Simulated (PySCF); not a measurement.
Geometry (Å), X unknown:
```json
{"atom": "X1", "x": "0.00", "y": "0.00", "z": "-0.05"}
{"atom": "C2", "x": "-0.02", "y": "-0.02", "z": "1.95"}
{"atom": "S3", "x": "-0.04", "y": "-0.02", "z": "3.50"}
{"atom": "C4", "x": "0.02", "y": "0.01", "z": "-2.13"}
{"atom": "O5", "x": "0.03", "y": "0.02", "z": "-3.27"}
{"atom": "C6", "x": "2.06", "y": "0.00", "z": "0.00"}
{"atom": "O7", "x": "3.20", "y": "0.00", "z": "0.05"}
{"atom": "C8", "x": "-2.05", "y": "-0.01", "z": "-0.04"}
{"atom": "O9", "x": "-3.19", "y": "-0.01", "z": "-0.01"}
{"atom": "C10", "x": "0.00", "y": "2.05", "z": "0.00"}
{"atom": "O11", "x": "0.00", "y": "3.19", "z": "0.04"}
{"atom": "C12", "x": "0.01", "y": "-2.06", "z": "-0.03"}
{"atom": "O13", "x": "0.01", "y": "-3.20", "z": "0.01"}
```

Total charge 0, multiplicity 1, PBE0-D3(BJ)/def2-SVP geometry.

GIAO shieldings of the other atoms, PBE0, x2c-TZVPall-2c with free s on X and pcSseg-1 elsewhere, two-component X2C with screened spin–orbit coupling, gas phase (PySCF).

| atoms | spin-free (ppm) | with spin–orbit (ppm) |
| --- | --- | --- |
| S3 | 114.4 | 139.3 |
| O5 | -101.7 | -100.9 |
| O7/O9/O11/O13 | -93.0 | -92.2 |
| C2 | -161.4 | -154.1 |
| C4 | -32.1 | -27.0 |
| C6/C8/C10/C12 | -32.3 | -27.8 |

The difference holds spin–orbit coupling and the nuclei's own spin-dependent field terms, which count from fluorine on.

Question: What is X, and roughly what is its own shielding with spin–orbit coupling?

Answer: X is molybdenum (Mo); σ = 1593 ppm at X1. The compound is SMILES [O+]#[C-]->[Mo](<-[C-]#[O+])(<-[C-]#[O+])(<-[C-]#[O+])(<-[C-]#[O+])<-[C-]#[S+], C$_{6}$MoO$_{5}$S.

Of two timed runs behind this (inputs of 13 atoms), the shorter needed 4.5 min of wall time and the longer 17 min, on one thread of Arm Neoverse V2. The hosts were shared with other jobs, which can slow a run.
